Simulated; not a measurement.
Results of a calculation; reference values are marked as such.
Ne2+, 8 electrons, occupied as [He] 2s2 2p4. Code: a radial shooting solver on a logarithmic mesh with Libxc functionals. Model: scalar-relativistic Kohn-Sham, OLYP, spin-unpolarised, spherical densities, point nucleus.

Unscreened Slater integrals over Kohn-Sham orbitals (hartree).

\begin{tabular}{lr}
integral & value \\ \hline
F0(2p,2p) & 1.1357 \\
F2(2p,2p) & 0.51890 \\
F0(2p,2s) & 1.1114 \\
G1(2p,2s) & 0.67260 \\
F0(2p,1s) & 1.6113 \\
G1(2p,1s) & 0.19617 \\
F0(2s,2s) & 1.0986 \\
F0(2s,1s) & 1.5538 \\
G0(2s,1s) & 0.12023 \\
F0(1s,1s) & 5.9737 \\
\end{tabular}

Derived for the open shells (J is the average intra-shell exchange parameter used in DFT+U). 2p: J = F2/5 = 0.1038 hartree; in LS coupling 1D lies 6 F2/25 = 0.1245 hartree above 3P.

Time and hardware: the calculation behind this took 0.07 s of wall time on one thread (processor not recorded).
